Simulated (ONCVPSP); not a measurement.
# Building the ONCV potential for Cd (Z = 48) (PBE, fully relativistic).

Input for ONCVPSP 4.0.1:

```
# ATOM AND REFERENCE CONFIGURATION
# atsym  z   nc   nv     iexc    psfile
  Cd 48.00    8    3        4      upf
#
#   n    l    f
    1    0    2.00
    2    0    2.00
    2    1    6.00
    3    0    2.00
    3    1    6.00
    3    2   10.00
    4    0    2.00
    4    1    6.00
    4    2   10.00
    5    0    1.75
    5    1    0.25
#
# PSEUDOPOTENTIAL AND OPTIMIZATION
# lmax
    2
#
#   l,   rc,      ep,       ncon, nbas, qcut
    0    2.20    0.00    3    7    3.40
    1    2.50    0.00    3    7    3.00
    2    1.40    0.00    4    8    9.60
#
# LOCAL POTENTIAL
# lloc, lpopt,  rc(5),   dvloc0
    4    5    1.15    0.00
#
# VANDERBILT-KLEINMAN-BYLANDER PROJECTORs
# l, nproj, debl
    0    2    1.30
    1    2    1.60
    2    2    0.60
#
# MODEL CORE CHARGE
# icmod, fcfact, rcfact
    3    5.25    1.45
#
# LOG DERIVATIVE ANALYSIS
# epsh1, epsh2, depsh
   -2.00    5.00    0.02
#
# OUTPUT GRID
# rlmax, drl
    6.00    0.01
#
# TEST CONFIGURATIONS
# ncnf
    4
# nvcnf
#   n    l    f
    3
    4    2   10.00
    5    0    2.00
    5    1    0.00
#
    3
    4    2   10.00
    5    0    1.00
    5    1    0.00
#
    3
    4    2   10.00
    5    0    0.00
    5    1    0.00
#
    3
    4    2    9.00
    5    0    0.00
    5    1    0.00
#
```

Command:

```bash
oncvpspr.x < Cd.dat > Cd.out
```

The program printed (shortened: citation, most of the input echo, consistency checks and plot data are left out):

```
ONCVPSP  (Optimized Norm-Conservinng Vanderbilt PSeudopotential)
relativistic version 4.0.1

#   n    l    f        energy (Ha)
    1    0    2.00    -9.7422852D+02
    2    0    2.00    -1.4461200D+02
    2    1    6.00    -1.2755000D+02    -1.3462291D+02
    3    0    2.00    -2.6969997D+01
    3    1    6.00    -2.1704727D+01    -2.2967869D+01
    3    2   10.00    -1.4368283D+01    -1.4624946D+01
    4    0    2.00    -3.9096923D+00
    4    1    6.00    -2.4133029D+00    -2.6272697D+00
    4    2   10.00    -4.4032024D-01    -4.6596192D-01
    5    0    1.75    -2.2103168D-01
    5    1    0.25    -5.1187225D-02    -5.7831287D-02

Reference configufation results
  iterations    28
  all-electron total energy (Ha)   -5.59599374D+03

Begin loop to  construct optimized pseudo wave functions
and semi-local pseudopoentials for all angular momenta

   Wellstate for l =  0  n =  6 kap= -1
     eigenvalue =   1.0790
     asymptotic potential =   1.5790
     half-point radius =  3.6034

Calculating optimized projector #   1

 for l=   0

    Fraction of norm inside rc  0.294094
    Optimizing pswf for qcut=   3.40 a_B^-1,  ecut=   5.78 Ha
    Residual kinetic energy error=  1.44D-04 Ha
 ERROR pspot:  first pseudo wave function has node,          program will stop
 ERROR pspot: try changing psp parameters for this l
```

The run stopped because the optimised pseudo-wave of the first projector has a node, so the radial equation cannot be inverted for a potential.

The run took about 0.32 s on one core of a shared server CPU.
